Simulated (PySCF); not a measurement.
B3LYP has the VWN-RPA correlation part, as in Gaussian. 

```xyz
19

Zn     0.2505     0.1995    -0.0598
N      0.7574    -1.0537    -1.2705
C      0.8559    -2.4622    -0.9411
C      1.3797    -0.7177    -2.5357
H      0.3755    -3.0987    -1.7198
H      1.9108    -2.8163    -0.8497
H      0.3508    -2.6807     0.0169
H      2.4729    -0.9433    -2.5584
H      0.9229    -1.2848    -3.3794
H      1.2603     0.3572    -2.7616
N     -0.3574     1.3826     1.1747
C     -1.7014     1.9250     1.1423
C      0.5214     2.0861     2.0878
H     -2.1809     1.8900     2.1479
H     -1.7336     2.9915     0.8136
H     -2.3443     1.3484     0.4533
H      0.6524     3.1633     1.8249
H      0.1314     2.0612     3.1316
H      1.5258     1.6261     2.1030
```

Charge 0, multiplicity 1.

Give the Mulliken and meta-Löwdin atomic charges from B3LYP-D3(BJ)/def2-TZVP // TPSS-D3(BJ)/def2-SVP (PySCF).


```csv
atom,Mulliken (e),meta-Löwdin (e)
Zn1,0.18,1.12
N2,-0.21,-0.67
C3,-0.24,-0.21
C4,-0.24,-0.21
H5,0.10,0.09
H6,0.09,0.08
H7,0.11,0.10
H8,0.09,0.08
H9,0.10,0.09
H10,0.10,0.10
N11,-0.21,-0.67
C12,-0.24,-0.21
C13,-0.24,-0.21
H14,0.10,0.09
H15,0.09,0.08
H16,0.11,0.10
H17,0.09,0.08
H18,0.10,0.09
H19,0.10,0.10
```
